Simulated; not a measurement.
Correlation energies from several functionals, in hartree. Species: Rg [Rn] 5f14 6d10 7s1; Er32+ [Kr]. Method: non-relativistic Kohn-Sham, exchange-only PBE, spin-polarised, spherical densities, point nucleus; computed with a radial shooting solver on a logarithmic mesh with Libxc functionals. Every spin shell is full or empty, so the densities are truly spherical. Functionals are evaluated on that one density, not self-consistently.

functional       Rg    Er32+
PW92        -12.083  -4.2654
VWN5        -12.129  -4.2813
Wigner      -6.0190  -1.9917
Chachiyo    -11.964  -4.2312
LYP         -6.1957  -2.0003
PW91        -7.8445  -2.3266
AM05        -11.465  -3.9687
OP (B88)    -6.1151  -1.9809
TPSS        -7.3385  -2.0798
SCAN        -7.3986  -2.0864
Tao-Mo      -7.2171  -2.0057

Cost: of two timed runs behind this, the shorter needed 0.14 s of wall time and the longer 0.32 s, on one thread (processor not recorded).
